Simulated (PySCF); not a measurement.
Isomers of C4H12FNSi, one GFN2-xTB conformer each. Single-point energies are computed at PBE0/def2-SVPD (PySCF, gas phase, no added dispersion term), electronic only.

| SMILES | GFN2-xTB relative energy (kcal/mol) |
| --- | --- |
| CN([SiH3])CCCF | 0.0 |
| C[C@@H](F)[SiH2]N(C)C | 7.1 |

Conformers: `[CH3:1][N:2]([SiH3:3])[CH2:4][CH2:5][CH2:6][F:7]` with C1–N2–C4–C5 -74°, N2–C4–C5–C6 -175°, C4–C5–C6–F7 -179°; `[CH3:1][C@@H:2]([F:3])[SiH2:4][N:5]([CH3:6])[CH3:7]` with C1–C2–Si4–N5 -50°, C2–Si4–N5–C6 160°.

What does PBE0/def2-SVPD give for the same structures?

```csv
SMILES,PBE0/def2-SVPD E (Eh),PBE0/def2-SVPD (kcal/mol),GFN2-xTB (kcal/mol),point group
C[C@@H](F)[SiH2]N(C)C,-602.95691,0.0,7.1,C1
CN([SiH3])CCCF,-602.95062,3.9,0.0,C1
```

GFN2-xTB puts CN([SiH3])CCCF lowest instead. As drawn, the lower has an Si–C bond, which the higher lacks.

Which frontier levels, dipoles and rotational constants go with these structures?

```json
{"SMILES": "C[C@@H](F)[SiH2]N(C)C", "HOMO (eV, PBE0/def2-SVPD)": "-6.42", "LUMO (eV)": "0.50", "dipole (D)": "1.60", "A, B, C (MHz)": "3263, 1329, 1231"}
{"SMILES": "CN([SiH3])CCCF", "HOMO (eV, PBE0/def2-SVPD)": "-6.48", "LUMO (eV)": "0.33", "dipole (D)": "1.66", "A, B, C (MHz)": "4092, 867.9, 788.8"}
```

Of two timed runs behind this (TDDFT PBE0/def2-SVPD; inputs of 19 atoms), the shorter took 44 s of wall time and the longer 1.9 min, on one thread of Arm Neoverse V1 or Intel Xeon at 2.5 GHz. The hosts were shared with other jobs.
